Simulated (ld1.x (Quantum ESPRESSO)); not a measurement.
# Er (Z = 68): ultrasoft pseudisation with PBE, scalar-relativistic reference atom.

| Item | Value |
| --- | --- |
| Element | erbium (Er) |
| Generator | ld1.x (Quantum ESPRESSO) 7.5 |
| Type | ultrasoft |
| Functional | PBE |
| Relativity | scalar-relativistic |
| Frozen core | [Kr] 4d10 |
| Valence charge | 22 |
| Reference configuration | 4f12 5s2 5p6 5d0 6s0 6p0 (charge +2) |
| Partial waves | 5s (bound): rcut 1.85, rcutus 2.35 bohr; 6s (bound, empty): rcut 1.85, rcutus 2.35 bohr; 5p (bound): rcut 2.50, rcutus 3.10 bohr; 6p (bound, empty): rcut 2.50, rcutus 3.10 bohr; 5d (bound, empty): rcut 2.05, rcutus 2.75 bohr; 5d channel at 2.2 Ry: rcut 2.05, rcutus 2.75 bohr; 4f (bound): rcut 0.65, rcutus 0.85 bohr; 4f channel at -0.9 Ry: rcut 0.65, rcutus 0.85 bohr |
| Local potential | all-electron potential smoothed inside 2.20 bohr (lloc = -2) |
| Core correction | none |
| Augmentation charge | built from norm-conserving waves at rcut, not smoothed further |

All-electron outer shells of the reference configuration (PBE, scalar-relativistic, ld1.x):

```json
{"shell": "4p", "level (eV)": "-328.82", "outermost node (bohr)": "0.27", "outermost maximum (bohr)": "0.49"}
{"shell": "4d", "level (eV)": "-179.63", "outermost node (bohr)": "0.25", "outermost maximum (bohr)": "0.51"}
{"shell": "5s", "level (eV)": "-66.32", "outermost node (bohr)": "0.60", "outermost maximum (bohr)": "1.11"}
{"shell": "5p", "level (eV)": "-40.77", "outermost node (bohr)": "0.65", "outermost maximum (bohr)": "1.28"}
{"shell": "4f", "level (eV)": "-17.44", "outermost node (bohr)": "–", "outermost maximum (bohr)": "0.51"}
{"shell": "6s", "level (eV)": "-14.88", "outermost node (bohr)": "1.50", "outermost maximum (bohr)": "2.98"}
{"shell": "5d", "level (eV)": "-13.48", "outermost node (bohr)": "0.73", "outermost maximum (bohr)": "1.88"}
{"shell": "6p", "level (eV)": "-10.30", "outermost node (bohr)": "1.80", "outermost maximum (bohr)": "3.69"}
```

Is a potential produced?

No. ld1.x (Quantum ESPRESSO) 7.5 stopped with "run_pseudo: Errors in PS-KS equation": the pseudo-atom solver did not find the valence states with the expected number of nodes, which is the usual sign of a ghost state. Before that it printed "Warning: n=2, l=1 expected 0 nodes, found 1".

Cost: the run behind this lasted 2.3 s of wall time on one thread (processor not recorded).
